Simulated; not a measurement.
Task: Calculated with a radial shooting solver on a logarithmic mesh with Libxc functionals: scalar-relativistic Kohn-Sham, PBE, spin-polarised, spherical densities, finite nucleus; open shells are filled with parallel spins first (spin-orbit coupling, left out, can overturn this in heavy ions); Fermi nuclear charge, rms radius of each element as measured or else 0.836 A^(1/3) + 0.57 fm. Each species is in its NIST ground configuration. Rank Bh2+, Re2+, Mn2+, Tc2+ by Delta-SCF ionisation energy (eV), largest first.

Result: Mn2+ 34.136, Tc2+ 30.027, Re2+ 28.400, Bh2+ 27.952.

Run times: 8 timed runs behind this needed 0.16 to 0.47 s of wall time each (median 0.3 s), on one thread (processor not recorded).
